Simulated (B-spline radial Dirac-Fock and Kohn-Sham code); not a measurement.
**Relativistic shifts of the levels of Rn⁶⁺**

System: Rn⁶⁺, [Xe] 4f14 5d10 6s2.

Both columns are ΔSCF binding energies of the configuration average from a radial finite-basis atomic code: non-relativistic Hartree-Fock with a point nucleus, and Dirac-Fock with a finite nucleus and the Coulomb interaction alone, averaged over the two j levels with weights 2j+1.

```
shell  Hartree-Fock (eV)  Dirac-Fock (eV)  shift (eV)  shift (%)
   1s            87889.6          99055.7   +11166.07     +12.70
   2s            15173.7          18213.9    +3040.25     +20.04
   2p            14619.1          15655.3    +1036.14      +7.09
   3s             3808.9           4580.3     +771.39     +20.25
   3p             3542.4           3835.6     +293.21      +8.28
   3d             3050.2           3023.6      -26.60      -0.87
   4s              981.5           1182.9     +201.42     +20.52
   4p              860.9            932.7      +71.78      +8.34
   4d              638.9            628.6      -10.32      -1.62
   4f              333.0            306.3      -26.72      -8.02
   5s              253.4            296.0      +42.60     +16.81
   5p              207.5            219.4      +11.89      +5.73
   5d              128.9            124.4       -4.46      -3.46
   6s              79.52            88.38       +8.86     +11.15
```

Relativity binds 1s, 2s, 2p, 3s, 3p, 4s, 4p, 5s, 5p, 6s more strongly, among those listed most of all 4s in relative terms, and 3d, 4d, 4f, 5d more weakly, because the contracted s and p shells screen the nucleus better.

Values without a named source are computed, but for edge energies of neutral atoms, which are taken from tables.
